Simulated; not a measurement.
Isoelectronic series with 14 electrons, each ion in its NIST ground configuration. Method: Dirac Kohn-Sham, PBE, spin-unpolarised, spherical densities, finite nucleus; open shells fill j = l - 1/2 first; Fermi nuclear charge, rms radius of each element as measured or else 0.836 A^(1/3) + 0.57 fm; computed with a radial shooting solver on a logarithmic mesh with Libxc functionals. Total energies (hartree) and orbital eigenvalues (eV) (* marks an orbital that is empty in some or all of the ions):

| ion | configuration | E (hartree) | 3p3/2* | 3p1/2 | 3s1/2 | 2p3/2 |
|---|---|---|---|---|---|---|
| Si | [Ne] 3s2 3p2 | -289.83857 | -4.0584 | -4.0899 | -10.7970 | -95.3011 |
| Ti8+ | [Ne] 3s2 3p2 | -830.74831 | -178.2117 | -179.1704 | -204.2669 | -612.0308 |
| Zn16+ | [Ne] 3s2 3p2 | -1665.32930 | -551.7584 | -556.7977 | -600.4456 | -1570.882 |
| Sr24+ | [Ne] 3s2 3p2 | -2801.66556 | -1121.526 | -1137.622 | -1200.478 | -2968.103 |
| Pd32+ | [Ne] 3s2 3p2 | -4251.71794 | -1888.768 | -1928.587 | -2011.653 | -4805.676 |
| Xe40+ | [Ne] 3s2 3p2 | -6031.78612 | -2855.848 | -2940.073 | -3044.713 | -7087.185 |
| Sm48+ | [Ne] 3s2 3p2 | -8163.5607 | -4025.941 | -4186.305 | -4314.287 | -9817.421 |
| Yb56+ | [Ne] 3s2 3p2 | -10675.8105 | -5402.980 | -5686.384 | -5839.940 | -13002.28 |
| Pt64+ | [Ne] 3s2 3p2 | -13606.9725 | -6991.665 | -7465.994 | -7647.871 | -16648.71 |
| Rn72+ | [Ne] 3s2 3p2 | -17008.6212 | -8797.479 | -9560.144 | -9773.277 | -20764.67 |
| Pu80+ | [Ne] 3s2 3p2 | -20952.6073 | -10826.68 | -12017.79 | -12264.79 | -25358.97 |
| No88+ | [Ne] 3s2 3p2 | -25542.9940 | -13086.26 | -14910.14 | -15191.84 | -30440.91 |

Timing: 12 timed runs behind this needed 0.04 to 0.05 s of wall time each (median 0.04 s), on one thread (processor not recorded).
